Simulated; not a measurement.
The numbers below are computed, except where a source is named.
Task: Coulomb parameter of the 5f shell of the californium ion Cf+ in the model configuration [Rn] 5f9 6d1 7s1, as a second difference U = [E(n + 0.5) + E(n - 0.5) - 2 E(n)] / (0.5)^2 with all orbitals relaxed. "Bare": the charge of the atom changes with n. "Screened": the 6d shell takes up the change at fixed total charge, which measures U(5f,5f) + U(6d,6d) - 2 U(5f,6d). Code: a radial shooting solver on a logarithmic mesh with Libxc functionals. Model: scalar-relativistic Kohn-Sham, PBE, spin-unpolarised, spherical densities, finite nucleus; Fermi nuclear charge, rms radius 5.84 fm (estimated from 0.836 A^(1/3) + 0.57 fm). Estimate both.

Result: U(bare) = 12.652 eV, U(screened by 6d) = 3.025 eV, against the Slater integral F0(5f,5f) = 21.803 eV with frozen orbitals.

Time and hardware: 5 timed runs behind this took 0.18 to 0.19 s of wall time each (median 0.19 s), on one thread (processor not recorded).
